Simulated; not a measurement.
Question: The table gives one normalised radial function P(r) = r R(r) (large component) of Lv in [Rn] 5f14 6d10 7s2 7p4 (r in bohr). Calculated with a radial shooting solver on a logarithmic mesh with Libxc functionals: Dirac Kohn-Sham, BLYP, spin-unpolarised, spherical densities, finite nucleus; open shells fill j = l - 1/2 first; Fermi nuclear charge, rms radius 6.12 fm (estimated from 0.836 A^(1/3) + 0.57 fm).

| r | P |
|---|---|
| 0.002579 | 0.0196 |
| 0.003552 | 0.0330 |
| 0.004931 | 0.0549 |
| 0.006791 | 0.0873 |
| 0.009427 | 0.1335 |
| 0.01298 | 0.1882 |
| 0.01802 | 0.2391 |
| 0.02482 | 0.2507 |
| 0.03445 | 0.1737 |
| 0.04744 | -0.0162 |
| 0.06586 | -0.2579 |
| 0.0907 | -0.3272 |
| 0.1259 | -0.0301 |
| 0.1734 | 0.3977 |
| 0.2407 | 0.3219 |
| 0.3315 | -0.3516 |
| 0.4601 | -0.6162 |
| 0.6337 | 0.1669 |
| 0.8797 | 1.0512 |
| 1.211 | 1.0468 |
| 1.682 | 0.5113 |
| 2.316 | 0.1371 |
| 3.215 | 0.0176 |
| 4.427 | 0.0010 |
| 6.146 | 0.0000 |
| 8.464 | 0.0000 |
| 11.75 | 0.0000 |

Which n and l does it have? It may be an empty orbital.

Answer: n = 6, l = 1: the number of nodes gives n - l - 1 = 4, the rise at small r points to l (this Dirac orbital starts outside the nucleus as r^gamma with gamma = sqrt((l + 1)^2 - (Z/c)^2) = 1.81; the j = 3/2 orbital of l + 1 starts with the same power, but with a smaller coefficient, and then steepens), and the extent must fit the shell. The curve is that of 6p3/2; the two j differ most near the nucleus, where j = l - 1/2 has the larger amplitude, and in heavy atoms j = l - 1/2 is also the more compact. 6p3/2: eigenvalue -80.071 eV, 4 radial nodes at r = 0.0464, 0.129, 0.284, 0.602 bohr, <r> = 1.11 bohr, 90 % of the charge inside 1.57 bohr.

The run behind this took 3.1 s (wall time) on one thread (processor not recorded).
